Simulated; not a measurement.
All-electron atom: Pu XXX in [Kr] 4d10 4f14 5s2 5p3 (the NIST ground configuration). All-electron calculation, non-relativistic Kohn-Sham, TPSS, spin-polarised, spherical densities, point nucleus; open shells are filled with parallel spins first (spin-orbit coupling, left out, can overturn this in heavy ions); meta-GGA in the generalised Kohn-Sham scheme; relativity is left out, which matters for an element this heavy. Program: a radial shooting solver on a logarithmic mesh with Libxc functionals.

X-ray form factor f0, the Fourier transform of the density (f0(0) = 65):

sin(theta)/lambda (1/angstrom)  f0 (electrons)
0.05                                    64.868
0.1                                     64.475
0.15                                    63.829
0.2                                     62.947
0.25                                    61.847
0.3                                     60.553
0.4                                     57.492
0.5                                     53.988
0.6                                     50.261
0.8                                     42.834
1                                       36.138
1.25                                    29.226
1.5                                     23.878
2                                       17.078

Time and hardware: the run behind this needed 0.21 s (wall time) on one thread (processor not recorded).
